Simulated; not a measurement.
Reactions of ClH7OSi3 (`O[SiH2][SiH]([SiH3])Cl`).

Calculated with an electronic-structure code (gas phase, PBE0-D4/def2-TZVP geometries, no zero-point term in ΔE). CCSD(T)/CBS is the MP2 limit (def2-TZVPP, def2-QZVPP) plus CCSD(T) − MP2 in def2-TZVPP, frozen cores. This one scheme is used for every species. Functionals use def2-TZVPP. def2 core potentials past Kr. For Hf, I, Se outer-core shells are correlated without core-valence functions, which leaves a few kJ/mol of doubt a bond. Scalar relativity is left out up to krypton. One conformer a species, not always the lowest.

```csv
reaction,PBE0-D4 (kJ/mol)
`O[SiH2][SiH]([SiH3])Cl` + `S[SiH2]Cl` → `O[SiH2]S[SiH2]Cl` + `[SiH3][SiH2]Cl`,-72
`O[SiH2][SiH]([SiH3])Cl` + `OBF` → `O[SiH2]OBF` + `[SiH3][SiH2]Cl`,-90
`O[SiH2][SiH]([SiH3])Cl` + `C[SeH]` → `C[Se][SiH3]` + `O[SiH2][SiH2]Cl`,-46
`O[SiH2][SiH]([SiH3])Cl` + `[OH][Hf]([Cl])([Cl])[Cl]` → `[SiH3][O][Hf]([Cl])([Cl])[Cl]` + `O[SiH2][SiH2]Cl`,-86
`O[SiH2][SiH]([SiH3])Cl` + `C=C[SiH](O)O` → `C=C[SiH](O)O[SiH2]O` + `[SiH3][SiH2]Cl`,-114
`O[SiH2][SiH]([SiH3])Cl` + HI → `O[SiH2]I` + `[SiH3][SiH2]Cl`,-86
`O[SiH2][SiH]([SiH3])Cl` + `C=O` → `O=C[SiH]([SiH3])Cl` + `O[SiH3]`,23
`O[SiH2][SiH]([SiH3])Cl` + `[SiH3]S` → `O[SiH2]S[SiH3]` + `[SiH3][SiH2]Cl`,-70
`O[SiH2][SiH]([SiH3])Cl` + `O[SiH2]S` → `[SiH3]O[SiH2]S` + `O[SiH2][SiH2]Cl`,-78
`O[SiH2][SiH]([SiH3])Cl` + CH₃NH₂ → `CN[SiH]([SiH3])Cl` + `O[SiH3]`,-52
```

**Question.** Give the CCSD(T)/CBS values in the same order. (Best estimate.)

**Answer.** Computed: -79, -108, -55, -105, -132, -96, 15, -78, -97, -65 kJ/mol.

Largest T1 diagnostic: 0.015, for `C=O`.

Wall-clock times of runs on species here (2 to 15 atoms): PBE0-D4/def2-TZVPP single point (24 runs), 0.35 to 14 s each on 2 to 4 threads, plus one NVIDIA H100 GPU for 2 of the runs; PBE0-D4/def2-TZVP vibrational analysis (19 runs), 3.6 s to 6.6 min each on 2 to 4 threads, plus one NVIDIA H100 GPU for one of the runs. They ran on various AMD EPYC, Arm Neoverse and Intel Xeon processors (where recorded). Some hosts and some GPUs were shared, so the times are rough. The program was a development build.
